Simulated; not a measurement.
## Nudged elastic band run: C$_{2}$H$_{7}$AlFO

input.yaml

```yaml
crystal:
  periodic: [false, false, false]
  atoms:
    - { symbol: Al, position_ang: [-0.275371, 0.29448, 0.428653] }
    - { symbol: H, position_ang: [-0.310204, 1.875271, 0.354219] }
    - { symbol: C, position_ang: [1.699571, 0.110716, -0.830389] }
    - { symbol: H, position_ang: [1.518047, -0.964145, -0.961027] }
    - { symbol: H, position_ang: [1.386114, 0.741422, -1.670614] }
    - { symbol: C, position_ang: [2.804159, 0.558924, 0.050555] }
    - { symbol: H, position_ang: [3.774792, 0.406442, -0.463793] }
    - { symbol: H, position_ang: [2.732485, 1.631276, 0.286466] }
    - { symbol: H, position_ang: [2.832424, -0.012987, 0.988989] }
    - { symbol: O, position_ang: [-1.375108, -0.590478, -0.529646] }
    - { symbol: H, position_ang: [-1.612324, -1.509137, -0.395411] }
    - { symbol: F, position_ang: [0.353813, -0.440085, 1.802398] }
magnetization:
  spin_polarized: true
  initial_magnetization: 1
basis:
  gaussian: { orbitals: def2-SVP }
hamiltonian:
  xc: pbe0
  dispersion: d4
neb:
  order_check: false
  images: 9
  f_tol: 0.05
  max_iterations: 60
  initial_path: linear
  final_atoms:
    - { symbol: Al, position_ang: [-0.21853088, 0.3128932, -0.39032442] }
    - { symbol: H, position_ang: [0.17497999, 0.9777323, 2.07151914] }
    - { symbol: C, position_ang: [1.67228303, -0.01256879, -0.87713825] }
    - { symbol: H, position_ang: [1.81042862, -1.10703712, -0.79560842] }
    - { symbol: H, position_ang: [1.77882614, 0.22442568, -1.9511489] }
    - { symbol: C, position_ang: [2.72043297, 0.73362009, -0.05749097] }
    - { symbol: H, position_ang: [3.75112115, 0.49354473, -0.36897779] }
    - { symbol: H, position_ang: [2.60716617, 1.8276502, -0.14561722] }
    - { symbol: H, position_ang: [2.64835527, 0.48608452, 1.01490237] }
    - { symbol: O, position_ang: [-1.30360908, -0.99475147, -0.66238351] }
    - { symbol: H, position_ang: [-2.25625674, -0.92377018, -0.58216301] }
    - { symbol: F, position_ang: [0.14320136, 0.08387584, 1.80483098] }
```

Run as:

```bash
$ dft run input.yaml --threads 4 --pin off --max-ram 5120MiB --backend cpu --events-out ev --progress --plain --runs-dir out
```

Output, in part (warnings, iteration lines, the closing report on the highest movable image, with atoms numbered from 0):

```
NEB end point (image 0): max|allowed force component| = 1.629e-2 eV/Å (the criterion of neb.relax_end_points is 1.000e-2)
NEB end point (image 10): max|allowed force component| = 2.652e-2 eV/Å (the criterion of neb.relax_end_points is 1.000e-2)
NEB iter   1: max|band force component| = 2.151e1 eV/Å  barrier→ = 4.2630 eV  barrier← = 2.8939 eV  Δτ_max = 0.2000 Å  (340 SCF iters)
NEB iter   2: max|band force component| = 2.268e0 eV/Å  barrier→ = 1.6805 eV  barrier← = 0.3114 eV  Δτ_max = 0.2000 Å  (320 SCF iters)
NEB iter   3: max|band force component| = 1.709e0 eV/Å  barrier→ = 1.5506 eV  barrier← = 0.1815 eV  Δτ_max = 0.2000 Å  (298 SCF iters)
NEB iter   4: max|band force component| = 1.943e0 eV/Å  barrier→ = 1.5406 eV  barrier← = 0.1715 eV  Δτ_max = 0.0999 Å  (302 SCF iters)
NEB iter   5: max|band force component| = 5.365e-1 eV/Å  barrier→ = 1.5075 eV  barrier← = 0.1384 eV  Δτ_max = 0.1229 Å  (294 SCF iters)
NEB iter   6: max|band force component| = 5.891e-1 eV/Å  barrier→ = 1.4618 eV  barrier← = 0.0927 eV  Δτ_max = 0.0628 Å  (294 SCF iters)
NEB iter   7: max|band force component| = 2.879e-1 eV/Å  barrier→ = 1.4460 eV  barrier← = 0.0769 eV  CI = image 8  Δτ_max = 0.1259 Å  (290 SCF iters)
NEB iter   8: max|band force component| = 3.522e-1 eV/Å  barrier→ = 1.4871 eV  barrier← = 0.1180 eV  CI = image 8  Δτ_max = 0.1283 Å  (292 SCF iters)
NEB iter   9: max|band force component| = 4.116e-1 eV/Å  barrier→ = 1.5418 eV  barrier← = 0.1727 eV  CI = image 8  Δτ_max = 0.0626 Å  (288 SCF iters)
NEB iter  10: max|band force component| = 3.473e-1 eV/Å  barrier→ = 1.5606 eV  barrier← = 0.1914 eV  CI = image 8  Δτ_max = 0.0633 Å  (287 SCF iters)
NEB iter  11: max|band force component| = 2.520e-1 eV/Å  barrier→ = 1.5861 eV  barrier← = 0.2170 eV  CI = image 8  Δτ_max = 0.0621 Å  (286 SCF iters)
NEB iter  12: max|band force component| = 2.777e-1 eV/Å  barrier→ = 1.5760 eV  barrier← = 0.2068 eV  CI = image 8  Δτ_max = 0.0312 Å  (287 SCF iters)
NEB iter  13: max|band force component| = 1.488e-1 eV/Å  barrier→ = 1.5718 eV  barrier← = 0.2027 eV  CI = image 8  Δτ_max = 0.0623 Å  (290 SCF iters)
NEB iter  14: max|band force component| = 1.345e-1 eV/Å  barrier→ = 1.5643 eV  barrier← = 0.1952 eV  CI = image 8  Δτ_max = 0.0480 Å  (279 SCF iters)
NEB iter  15: max|band force component| = 1.005e-1 eV/Å  barrier→ = 1.5596 eV  barrier← = 0.1905 eV  CI = image 8  Δτ_max = 0.0619 Å  (276 SCF iters)
NEB iter  16: max|band force component| = 2.172e-1 eV/Å  barrier→ = 1.5572 eV  barrier← = 0.1880 eV  CI = image 8  Δτ_max = 0.0313 Å  (280 SCF iters)
NEB iter  17: max|band force component| = 7.343e-2 eV/Å  barrier→ = 1.5558 eV  barrier← = 0.1867 eV  CI = image 8  Δτ_max = 0.0628 Å  (275 SCF iters)
NEB iter  18: max|band force component| = 1.945e-1 eV/Å  barrier→ = 1.5551 eV  barrier← = 0.1860 eV  CI = image 8  Δτ_max = 0.0313 Å  (277 SCF iters)
NEB iter  19: max|band force component| = 1.154e-1 eV/Å  barrier→ = 1.5549 eV  barrier← = 0.1857 eV  CI = image 8  Δτ_max = 0.0316 Å  (284 SCF iters)
NEB iter  20: max|band force component| = 1.517e-1 eV/Å  barrier→ = 1.5547 eV  barrier← = 0.1856 eV  CI = image 8  Δτ_max = 0.0156 Å  (269 SCF iters)
NEB iter  21: max|band force component| = 4.750e-2 eV/Å  barrier→ = 1.5547 eV  barrier← = 0.1856 eV  CI = image 8  Δτ_max = 0.0000 Å  (529 SCF iters)
Total energy: -13531.54705042 eV, -497.2751820907 hartree
Atom 0 at    -0.058943     0.024675     0.043933 Å, force    -0.002010    -0.005665    -0.010189 eV/Å
Atom 1 at    -0.210083     1.057128     1.640296 Å, force    -0.001705     0.004003    -0.001169 eV/Å
Atom 2 at     1.662580    -0.021521    -0.879368 Å, force     0.000002    -0.004501     0.001123 eV/Å
Atom 3 at     1.947697    -1.089506    -0.929675 Å, force    -0.000855     0.002340    -0.001147 eV/Å
Atom 4 at     1.490649     0.283039    -1.926973 Å, force     0.000046     0.001941    -0.001133 eV/Å
Atom 5 at     2.774015     0.809685    -0.242870 Å, force     0.001487     0.000609     0.000733 eV/Å
Atom 6 at     3.731670     0.705234    -0.779150 Å, force    -0.000261     0.000050     0.000044 eV/Å
Atom 7 at     2.525198     1.883404    -0.233904 Å, force     0.000231     0.000059     0.000856 eV/Å
Atom 8 at     2.955598     0.517874     0.804118 Å, force    -0.000282    -0.000915    -0.000521 eV/Å
Atom 9 at    -1.303861    -1.059717    -0.383389 Å, force    -0.000037     0.010088     0.011840 eV/Å
Atom 10 at    -2.187482    -1.095229    -0.015629 Å, force     0.000913    -0.006548    -0.006758 eV/Å
Atom 11 at     0.201360     0.086633     1.963011 Å, force     0.002470    -0.001461     0.006320 eV/Å
Dipole moment:    -0.133333     0.177437     0.107670 e Å
```

The run converged. Another band between the same ends (9 images) ends at a top of the same energy, where a vibrational analysis finds 1 clearly imaginary mode.

Final band (atoms are numbered from 1 in the order of the input):

```csv
image,path coordinate (Å),energy (kcal/mol),Al1–H2 (Å),Al1–F12 (Å),H2–F12 (Å)
0,0.00,0.0,1.58,1.68,2.81
1,0.42,0.1,1.58,1.68,2.81
2,0.85,0.2,1.58,1.68,2.81
3,1.27,1.1,1.58,1.68,2.78
4,1.70,5.1,1.60,1.67,2.60
5,2.12,15.9,1.83,1.68,2.33
6,2.55,18.6,2.04,1.69,2.00
7,2.98,24.8,1.93,1.75,1.56
8,3.41,35.9,1.91,1.94,1.10
9,3.96,32.0,2.36,2.18,0.94
10,4.50,31.6,2.58,2.24,0.93
```

The run took 6.1 min on 4 threads of Arm Neoverse V2 (shared host), peak memory 0.33 GiB.
